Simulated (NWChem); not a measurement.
# CH₇AlS; SMILES of its parts S.[CH3][AlH2]

```xyz
10

Al    -0.7809    -0.8065    -0.0007
H     -1.5983    -0.6507     1.3801
H     -1.5828    -0.6401    -1.3894
C      0.9281    -1.8133     0.0055
H      1.5493    -1.6184    -0.8950
H      0.7266    -2.9073     0.0145
H      1.5505    -1.6047     0.9022
S      0.1199     1.6261     0.0124
H      1.0518     1.4758     0.9975
H      1.0584     1.4834    -0.9675
```
Atoms are numbered in this order, from 1.

Program: NWChem. Pople sets run with spherical d functions. All runs use the structure optimised with PBE-D3(BJ)/def2-SVP. Vzz is the largest principal value of the second derivative of the potential at the nucleus (NWChem prints the opposite sign); η is the asymmetry. Non-relativistic.

| level | Vzz Al1 (a.u.) | η Al1 | Vzz S8 (a.u.) | η S8 | relative time |
|---|---|---|---|---|---|
| PBE/6-31G* | 0.904 | 0.03 | -2.116 | 0.60 | 1 |
| PBE/def2-TZVP | 1.104 | 0.08 | -2.266 | 0.64 | 5 |
| PBE0/def2-TZVP | 1.130 | 0.08 | -2.303 | 0.67 | 4 |
| PBE0/def2-SVP | 0.959 | 0.00 | -2.088 | 0.63 | 1 |

Relative times are rough (shared machine, one core).
